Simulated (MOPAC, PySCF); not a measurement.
Mo2(CH3)6, neutral singlet in the gas phase. The multiplicity was assumed; other spin states weren't computed. In the def2 sets core potentials replace the inner electrons of Mo. The geometry has D3 symmetry (within 0.05 Å) and had no frequency check at the DFT level, so a distortion to lower symmetry isn't ruled out.

Z-matrix (Å, degrees):
```
Mo
C 1 2.1152
H 2 1.1083 1 119.01
H 2 1.1153 3 109.13 1 -124.60
H 2 1.1157 3 108.13 4 -117.04
C 1 2.1152 2 117.12 3 -75.21
H 6 1.1083 1 118.97 2 137.81
H 6 1.1153 7 109.13 1 -124.69
H 6 1.1158 7 108.12 8 -117.03
C 1 2.1152 2 117.17 3 137.85
H 10 1.1083 1 118.99 2 -75.10
H 10 1.1153 11 109.13 1 -124.62
H 10 1.1157 11 108.12 12 -117.03
Mo 1 2.1775 2 99.88 3 31.31
C 14 2.1152 1 99.88 2 -65.86
H 15 1.1083 14 119.00 1 31.29
H 15 1.1153 16 109.13 3 -102.26
H 15 1.1157 16 108.13 17 -117.04
C 14 2.1152 15 117.19 16 137.84
H 19 1.1083 14 118.99 15 -75.12
H 19 1.1153 20 109.13 7 -102.36
H 19 1.1157 20 108.12 21 -117.04
C 14 2.1152 15 117.08 16 -75.21
H 23 1.1083 14 118.97 15 137.83
H 23 1.1153 24 109.13 11 -102.31
H 23 1.1158 24 108.12 25 -117.03
```
Charge 0, spin multiplicity 1.

All levels are single points at this geometry (PBE-D3(BJ)/def2-SVP); Pople sets use spherical d functions. Orbital energies aren't observables, and empty levels follow the basis.

HF/6-31G* (LANL2DZ on Mo) in PySCF gives gap (eV) = 10.28.

Question: Estimate the gap (eV) from each of these levels: B3LYP-D3(BJ)/def2-SVPD in PySCF; PBE-D3(BJ)/def2-SVPD in PySCF; TPSSh-D3(BJ)/def2-SVPD in PySCF; B3LYP/6-31G* (LANL2DZ on Mo) in PySCF; PBE/6-31G* (LANL2DZ on Mo) in PySCF; AM1 in MOPAC; PM6 in MOPAC; PM7 in MOPAC.

Answer: 
```csv
level,gap (eV)
B3LYP-D3(BJ)/def2-SVPD in PySCF,4.48
PBE-D3(BJ)/def2-SVPD in PySCF,3.01
TPSSh-D3(BJ)/def2-SVPD in PySCF,3.86
B3LYP/6-31G* (LANL2DZ on Mo) in PySCF,4.51
PBE/6-31G* (LANL2DZ on Mo) in PySCF,3.06
AM1 in MOPAC,9.89
PM6 in MOPAC,7.03
PM7 in MOPAC,8.02
```
